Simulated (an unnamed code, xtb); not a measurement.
## Isomers of C2H7ClSi in order of energy

4 gas-phase structures of C2H7ClSi, found in a search over its isomers (lower ones may exist). Each was relaxed with GFN2-xTB:

A. `[SiH3]CCCl`, a singlet
B. `C[C@H]([SiH3])Cl`, a singlet
C. `C[SiH](C)Cl`, a singlet
D. `CC[SiH2]Cl`, a singlet

Make a reasoned guess at their ranking by r2SCAN-D4/def2-SVP//GFN2-xTB single-point energy.

Calculated order at r2SCAN-D4/def2-SVP//GFN2-xTB: C (0.0), D (14.1), A (50.3), B (51.0) kcal/mol. Less than 1 kcal/mol parts A and B, so the order within that pair means little.

Energies above the lowest of each column, in kcal/mol; the last columns are at r2SCAN-D4/def2-SVP geometries and were run for some of them only (a dash: not run or not comparable):

```
structure  GFN2-xTB  HF/STO-3G  r2SCAN-D4/def2-SVP//GFN2-xTB  r2SCAN-D4/def2-SVP  CCSD(T)/def2-SVP + ΔMP2/def2-TZVPP
        C       4.3        0.0                           0.0                 0.0                                 0.0
        D       0.0       13.3                          14.1                14.0                                14.0
        A      30.3       51.4                          50.3                51.1                                51.0
        B      29.4       52.3                          51.0                   –                                   –
```

CCSD(T)/def2-SVP + ΔMP2/def2-TZVPP puts C lowest of those it was run on; GFN2-xTB picks D. Flexible structures stand in one conformer each, not always the lowest. Frequencies (r2SCAN-D4/def2-SVP) were run for A, C, D alone. The ΔMP2 step shifts differences by up to 3.6 kcal/mol, which makes them less sure. ΔMP2 is the change of the MP2 energy from the smaller to the larger basis.

Over these structures GFN2-xTB departs from r2SCAN-D4/def2-SVP//GFN2-xTB by 8.6 kcal/mol on average once a common shift is removed. The r2SCAN-D4/def2-SVP//GFN2-xTB energy: about 6.3 s on a shared host (unnamed code, xtb 6.7.1).

Hardware used for the timed run behind this: 2 threads of AMD EPYC (Zen 3). The machine was shared with other jobs. The unnamed code was a development build.
